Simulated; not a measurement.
All-electron atom: U II in [Xe] 4f14 5d10 5f3 6p6 7s2 6f2 (not the ground configuration). Calculated with a radial shooting solver on a logarithmic mesh with Libxc functionals: Dirac Kohn-Sham, exchange-only B88, spin-unpolarised, spherical densities, finite nucleus; open shells fill j = l - 1/2 first; Fermi nuclear charge, rms radius 5.8571 fm.

Normalised radial functions P(r) = r R(r) (large component), r in bohr:

r	5d3/2	6p1/2
0.001771	0.0002	0.0191
0.002458	0.0005	0.0264
0.00344	0.0011	0.0373
0.004814	0.0024	0.0529
0.006736	0.0053	0.0749
0.009426	0.0118	0.1042
0.01319	0.0257	0.1390
0.01846	0.0546	0.1712
0.02583	0.1106	0.1813
0.03585	0.2041	0.1402
0.05017	0.3394	0.0204
0.07021	0.4670	-0.1527
0.09825	0.4587	-0.2523
0.1375	0.1602	-0.1109
0.1924	-0.3783	0.2237
0.2692	-0.6989	0.3340
0.3767	-0.2859	-0.0751
0.5229	0.6351	-0.5079
0.7318	1.2381	-0.2437
1.024	1.0235	0.5493
1.433	0.4621	0.9568
2.005	0.1109	0.6850
2.806	0.0122	0.2497
3.926	0.0005	0.0435
5.494	0.0000	0.0030
7.627	0.0000	0.0001
10.67	0.0000	0.0000
14.94	0.0000	0.0000
20.9	0.0000	0.0000

5d3/2: eigenvalue -126.01 eV, 2 radial nodes at r = 0.153, 0.420 bohr, <r> = 0.865 bohr, 90 % of the charge inside 1.26 bohr. 6p1/2: eigenvalue -49.773 eV, 4 radial nodes at r = 0.0523, 0.155, 0.360, 0.817 bohr, <r> = 1.58 bohr, 90 % of the charge inside 2.26 bohr.

The calculation behind this took 0.16 s of wall time on one thread (processor not recorded).
